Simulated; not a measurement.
Ac, 89 electrons, occupied as [Rn] 6d1 7s2. Method: Dirac Kohn-Sham, PBE, spin-unpolarised, spherical densities, point nucleus; open shells are shared between the two j in proportion to 2j + 1; speed of light set to 13703.6 atomic units (100 times the physical value, a model run); computed with a radial shooting solver on a logarithmic mesh with Libxc functionals.

Unscreened Slater integrals over Kohn-Sham orbitals (eV). Large and small components are both included.

\begin{tabular}{lr}
integral & value \\ \hline
F0(7s1/2,7s1/2) & 5.0355 \\
F0(7s1/2,6d5/2) & 5.8318 \\
G2(7s1/2,6d5/2) & 1.6580 \\
F0(7s1/2,6d3/2) & 5.8318 \\
G2(7s1/2,6d3/2) & 1.6580 \\
F0(7s1/2,6p3/2) & 6.2492 \\
G1(7s1/2,6p3/2) & 0.40893 \\
F0(6d5/2,6d5/2) & 7.8336 \\
F2(6d5/2,6d5/2) & 4.0507 \\
F4(6d5/2,6d5/2) & 2.6651 \\
F0(6d5/2,6d3/2) & 7.8337 \\
F2(6d5/2,6d3/2) & 4.0508 \\
G2(6d5/2,6d3/2) & 4.0508 \\
G4(6d5/2,6d3/2) & 2.6651 \\
F0(6d5/2,6p3/2) & 9.2596 \\
F2(6d5/2,6p3/2) & 4.3617 \\
G1(6d5/2,6p3/2) & 4.8511 \\
G3(6d5/2,6p3/2) & 3.0235 \\
F0(6d3/2,6d3/2) & 7.8337 \\
F2(6d3/2,6d3/2) & 4.0508 \\
F0(6d3/2,6p3/2) & 9.2597 \\
F2(6d3/2,6p3/2) & 4.3618 \\
G1(6d3/2,6p3/2) & 4.8512 \\
G3(6d3/2,6p3/2) & 3.0235 \\
F0(6p3/2,6p3/2) & 12.065 \\
F2(6p3/2,6p3/2) & 6.6148 \\
\end{tabular}

The run behind this needed 0.25 s of wall time on one thread (processor not recorded).
